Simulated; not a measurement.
At XLVI, 40 electrons, occupied as [Kr] 4d4. Calculated with a radial shooting solver on a logarithmic mesh with Libxc functionals: scalar-relativistic Kohn-Sham, PBE, spin-unpolarised, spherical densities, point nucleus.

Normalised radial functions P(r) = r R(r), r in bohr:

r             3d       4s       5p
0.002422  0.0008   0.4410   0.0249
0.003129  0.0015   0.4982   0.0375
0.004042  0.0030   0.5480   0.0562
0.005179  0.0058   0.5798   0.0824
0.00669   0.0113   0.5821   0.1211
0.008642  0.0220   0.5356   0.1748
0.01116   0.0425   0.4205   0.2464
0.01442   0.0807   0.2206   0.3357
0.01863   0.1501  -0.0656   0.4359
0.02406   0.2712  -0.4086   0.5282
0.03108   0.4719  -0.7297   0.5762
0.04015   0.7821  -0.8960   0.5263
0.05186   1.2177  -0.7528   0.3234
0.067     1.7522  -0.2173  -0.0462
0.08654   2.2833   0.5800  -0.4912
0.1118    2.6288   1.2160  -0.7767
0.1444    2.5916   1.1373  -0.6085
0.1865    2.1037   0.1268   0.0932
0.241     1.3384  -1.2801   0.8902
0.3088    0.6456  -2.0673   0.9759
0.3989    0.2075  -1.7822  -0.0139
0.5152    0.0405  -0.9069  -1.2814
0.6656    0.0042  -0.2620  -1.5773
0.8597    0.0002  -0.0383  -0.8898
1.111     0.0000  -0.0024  -0.2410
1.435     0.0000  -0.0001  -0.0281
1.853     0.0000  0.0000  -0.0012

3d: eigenvalue -4908.7 eV, 0 radial nodes, <r> = 0.150 bohr, 90 % of the charge inside 0.232 bohr. 4s: eigenvalue -2871.3 eV, 3 radial nodes at r = 0.0177, 0.0722, 0.191 bohr, <r> = 0.334 bohr, 90 % of the charge inside 0.472 bohr. 5p (empty): eigenvalue -1501.9 eV, 3 radial nodes at r = 0.0652, 0.181, 0.398 bohr, <r> = 0.601 bohr, 90 % of the charge inside 0.837 bohr.

The calculation behind this needed 0.12 s of wall time on one thread (processor not recorded).
